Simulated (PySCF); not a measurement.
Highest harmonic wavenumber (cm⁻¹) of eight silicon and germanium compounds: PBE-D3(BJ) beside PBE0-D3(BJ), computed with PySCF for isolated molecules in the bases named; differences from unrounded values. The eight are the first of their class met in an unordered collection, after screening for sound electronic states; none was chosen by its value. Each level has its own optimised geometry.

| molecule | basis | PBE0-D3(BJ) | PBE-D3(BJ) | difference |
|---|---|---|---|---|
| C3H13NSi2, SMILES [SiH3]C([SiH3])(N)CC | def2-SVP | 3604 | 3467 | -137 |
| C₂H₅FO₂Si, SMILES C1(F)([SiH3])OCO1 | def2-SVP | 3110 | 2991 | -119 |
| C2H6ClFSi, SMILES F[SiH](Cl)CC | def2-SVP | 3158 | 3068 | -90 |
| Si(H)(Me)(OH)(OMe) (C₂H₈O₂Si), SMILES CO[SiH](C)O | def2-SVP | 3949 | 3778 | -171 |
| Si(AsH2)(OH)3 (AsH₅O₃Si), SMILES O[Si](O)([AsH2])O | def2-SVP | 3937 | 3764 | -173 |
| Si(H)(NH2)3 (H₇N₃Si), SMILES N[SiH](N)N | def2-SVP | 3728 | 3602 | -127 |
| C2H12N2Si2, SMILES [SiH2](CN[SiH2]N)C | def2-SVP | 3729 | 3601 | -128 |
| CH₈FNOSi₂, SMILES CO[SiH2][Si@@H](N)F | def2-SVP | 3711 | 3587 | -124 |

PBE-D3(BJ) lies below PBE0-D3(BJ) in 8 and above it in 0 of the eight; the mean signed difference is -134 and the largest -173 cm⁻¹.
